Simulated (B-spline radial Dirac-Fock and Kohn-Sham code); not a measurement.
Magnetic form factor of the 5f shell of Lr³⁺

System: the Lr³⁺ ion, 1s2 2s2 2p6 3s2 3p6 3d10 4s2 4p6 4d10 4f14 5s2 5p6 5d10 5f12 6s2 6p6 7s2 (an excited configuration).

Level of theory: Dirac-Fock orbitals of the configuration average with a finite nucleus; a radial B-spline solver. ⟨j_K⟩ is the integral of the 5f radial density with the spherical Bessel function j_K(4πsr), s = sin θ/λ.

Hund's rules give S = 1, L = 5, J = 6 for 5f12, so g = 1.167, and the dipole approximation is F = ⟨j0⟩ + C₂⟨j2⟩ with C₂ = (2 − g)/g = 0.714.

| s (Å⁻¹) | ⟨j0⟩ | ⟨j2⟩ | ⟨j4⟩ | ⟨j6⟩ | F (dipole) |
| --- | --- | --- | --- | --- | --- |
| 0 | 1.0000 | 0.0000 | 0.0000 | 0.0000 | 1.0000 |
| 0.05 | 0.9816 | 0.0073 | 0.0000 | 0.0000 | 0.9868 |
| 0.1 | 0.9286 | 0.0281 | 0.0004 | 0.0000 | 0.9486 |
| 0.15 | 0.8469 | 0.0589 | 0.0017 | 0.0000 | 0.8890 |
| 0.2 | 0.7451 | 0.0952 | 0.0048 | 0.0002 | 0.8131 |
| 0.25 | 0.6325 | 0.1321 | 0.0103 | 0.0006 | 0.7268 |
| 0.3 | 0.5179 | 0.1654 | 0.0184 | 0.0015 | 0.6360 |
| 0.35 | 0.4084 | 0.1921 | 0.0289 | 0.0030 | 0.5456 |
| 0.4 | 0.3092 | 0.2105 | 0.0412 | 0.0055 | 0.4595 |
| 0.45 | 0.2232 | 0.2201 | 0.0543 | 0.0089 | 0.3804 |
| 0.5 | 0.1517 | 0.2216 | 0.0675 | 0.0133 | 0.3100 |
| 0.6 | 0.0512 | 0.2044 | 0.0908 | 0.0243 | 0.1972 |
| 0.7 | -0.0019 | 0.1702 | 0.1067 | 0.0369 | 0.1197 |
| 0.8 | -0.0217 | 0.1298 | 0.1134 | 0.0491 | 0.0710 |
| 0.9 | -0.0217 | 0.0908 | 0.1117 | 0.0593 | 0.0431 |
| 1 | -0.0118 | 0.0576 | 0.1035 | 0.0666 | 0.0293 |
| 1.1 | 0.0011 | 0.0320 | 0.0910 | 0.0704 | 0.0239 |
| 1.2 | 0.0131 | 0.0140 | 0.0764 | 0.0710 | 0.0232 |
| 1.4 | 0.0283 | -0.0030 | 0.0470 | 0.0645 | 0.0262 |
| 1.6 | 0.0312 | -0.0041 | 0.0236 | 0.0518 | 0.0283 |

Radial moments of the shell: ⟨r²⟩ = 1.009, ⟨r⁴⟩ = 1.842, ⟨r⁶⟩ = 5.752 in powers of bohr.

Values without a named source are computed, but for edge energies of neutral atoms, which are taken from tables.
